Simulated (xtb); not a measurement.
C$_{7}$H$_{8}$CuN, charge +1, doublet, at the geometry of the source list (GFN-xTB shapes and energies of metal compounds can be far from the true ones) (the multiplicity is a formal guess). Base run: GFN0-xTB (xtb).

Here is a job for xtb.
```
$ xtb mol.xyz --gfn 0 --chrg 1 --uhf 1 --json

# file mol.xyz
17

Cu    -0.15700000    -0.05940000    -0.22970000
C     -2.08770000    -0.64720000    -0.99490000
C     -1.12710000    -1.60180000    -1.39060000
C     -0.17370000    -0.95050000    -2.20060000
C     -0.54490000     0.40630000    -2.30600000
C     -1.72780000     0.59380000    -1.56120000
H     -2.98270000    -0.84810000    -0.42900000
H     -1.16110000    -2.65790000    -1.17820000
H      0.64870000    -1.42200000    -2.71350000
H     -0.05480000     1.14980000    -2.91310000
H     -2.29980000     1.50530000    -1.50130000
C      2.20380000     0.85620000     3.28850000
N      1.44550000     0.56290000     2.16050000
C      0.81160000     0.31330000     1.21620000
H      2.13080000     1.92260000     3.50960000
H      3.24720000     0.59390000     3.10520000
H      1.82920000     0.28290000     4.13840000
```

Variants of this job, named by their change:

```
change         ΔE vs base (mEh)
-------------  ----------------
base                      0.000
etemp = 10000           -97.075
file = coord              0.000
etemp = 1000             -3.144
etemp = 3000            -14.452
acc = 0.1                 0.000
etemp = 5000            -29.541
```
